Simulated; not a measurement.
Gas-phase electronic energies from the program, PBE0-D4/def2-TZVP geometries. CBS: MP2 limit from def2 TZ/QZ plus the TZ coupled-cluster correction, frozen cores. Functionals use def2-TZVPP. Each species was taken in one conformer, which may not be the lowest.

Reaction (substitution at a C–C bond): `CC(C)C(C)S` + `C=CCN[SiH3]` → `C=CCN([SiH3])C(C)C` + `CCS`

`CC(C)C(C)S`:

```xyz
18

C     0.609   -1.615   -0.189
C    -0.353   -0.536    0.294
C    -0.502   -0.621    1.808
C     0.102    0.856   -0.160
C     0.272    0.977   -1.662
S    -1.124    2.074    0.441
H     0.643   -1.689   -1.277
H     1.625   -1.421    0.170
H     0.304   -2.590    0.197
H    -1.335   -0.719   -0.162
H     0.453   -0.414    2.300
H    -0.819   -1.624    2.104
H    -1.235    0.089    2.194
H     1.053    1.079    0.337
H     1.063    0.315   -2.023
H     0.547    1.995   -1.945
H    -0.658    0.724   -2.177
H    -0.645    3.119   -0.250
```

`C=CCN[SiH3]`:

Z-matrix (Å, degrees):
```
C
C 1 1.496
N 1 1.451 2 113.2
H 1 1.097 2 109.4 3 123.7
H 1 1.097 2 109.5 3 -120.3
C 2 1.325 1 124.2 3 -121.1
H 2 1.088 1 115.8 3 57.2
Si 3 1.717 1 123.8 2 -95.9
H 3 1.008 1 112.9 2 58.3
H 6 1.086 2 121.2 1 -1.1
H 6 1.084 2 121.9 1 179.2
H 8 1.495 3 115.4 1 65.3
H 8 1.485 3 107.4 1 -174.3
H 8 1.488 3 108.5 1 -54.2
```

`C=CCN([SiH3])C(C)C`:

```xyz
23

C     2.688    1.031   -1.663
C     1.968    0.390   -0.754
C     0.682    0.900   -0.183
N    -0.420   -0.036   -0.360
Si   -1.312   -0.027   -1.829
C    -0.946   -0.706    0.824
C    -1.626    0.255    1.794
C     0.116   -1.543    1.524
H     3.613    0.622   -2.051
H     2.372    1.994   -2.053
H     2.292   -0.583   -0.390
H     0.813    1.096    0.887
H     0.454    1.875   -0.632
H    -0.383    0.245   -2.956
H    -1.964   -1.355   -1.986
H    -2.389    1.010   -1.887
H    -1.713   -1.398    0.458
H    -2.073   -0.290    2.629
H    -0.913    0.969    2.215
H    -2.414    0.820    1.292
H     0.556   -2.264    0.833
H    -0.319   -2.088    2.365
H     0.920   -0.917    1.922
```

`CCS`:

Z-matrix (Å, degrees):
```
C
C 1 1.514
H 1 1.094 2 110.6
H 1 1.091 2 111.0 3 120.4
H 1 1.093 2 111.0 3 -119.6
S 2 1.813 1 114.1 3 -177.2
H 2 1.092 1 111.5 3 58.7
H 2 1.093 1 110.8 3 -60.2
H 6 1.343 2 96.8 1 -62.2
```

Task: Is it downhill or uphill in electronic energy at CCSD(T)/CBS, and by how much? (An estimate is asked.)

Result: the program gave: Uphill: ΔE = +31.7 kJ/mol.

Task: What do these levels give: LDA (SPW92), revPBE-D4, r2SCAN-D4, r2SCAN0-D4, BHLYP-D4, PBE0, CAM-B3LYP, LC-ωPBE, MP2/def2-SVP, HF/def2-TZVPP, SCS-MP2/def2-QZVPP, CCSD/CBS(def2)? (Best estimate.)

Result: the program gave: LDA (SPW92) 29.4, revPBE-D4 23.3, r2SCAN-D4 27.9, r2SCAN0-D4 28.8, BHLYP-D4 24.5, PBE0 30.3, CAM-B3LYP 28.2, LC-ωPBE 30.0, MP2/def2-SVP 25.2, HF/def2-TZVPP 28.2, SCS-MP2/def2-QZVPP 31.9, CCSD/CBS(def2) 31.9 kJ/mol.

Largest T1 diagnostic among the species: 0.011.

The D4 term adds −5.2 kJ/mol with B3LYP and −3.6 kJ/mol with PBE0; it sums over pairs of atoms, weighted by their polarisabilities, and B3LYP, whose exchange is more repulsive, gets the larger term. Leaving LDA and LC-ωPBE aside and taking each functional with its dispersion term where it has one, the values, not all of them listed here, spread over 10.9 kJ/mol, from BLYP-D4 to PBE-QIDH. At CCSD(T), def2-SVP lies −10.1 kJ/mol from the extrapolated value and def2-TZVPP −2.6 kJ/mol.

B3LYP here is the variant with VWN-RPA as its local correlation; programs differ in this.

Wall times of runs on species here (9 to 23 atoms): BLYP-D4/def2-TZVPP single point (4 runs), 1.1 to 11 s each on 2 to 4 threads, plus one NVIDIA H100 GPU for 2 of the runs; revPBE-D4/def2-TZVPP single point (4 runs), 1.3 to 10 s each on 2 to 4 threads, plus one NVIDIA H100 GPU for 2 of the runs; LC-wPBE/def2-TZVPP single point (4 runs), 1.5 to 12 s each on 2 to 4 threads, plus one NVIDIA H100 GPU for 2 of the runs; r2SCAN-D4/def2-TZVPP single point (4 runs), 2.3 to 9 s each on 2 to 4 threads, plus one NVIDIA H100 GPU for 2 of the runs; CCSD(T)/def2-TZVPP single point (4 runs), 15 s to 5.4 min each on 2 to 4 threads, plus one NVIDIA H100 GPU for 2 of the runs; PBE0-D4/def2-TZVP vibrational analysis (2 runs), 50 s to 4.2 min each on 4 threads. They ran on AMD EPYC 7R13 or Intel Xeon Platinum 8259CL (where recorded). Some hosts and some GPUs were shared with other jobs. The program was a development build.
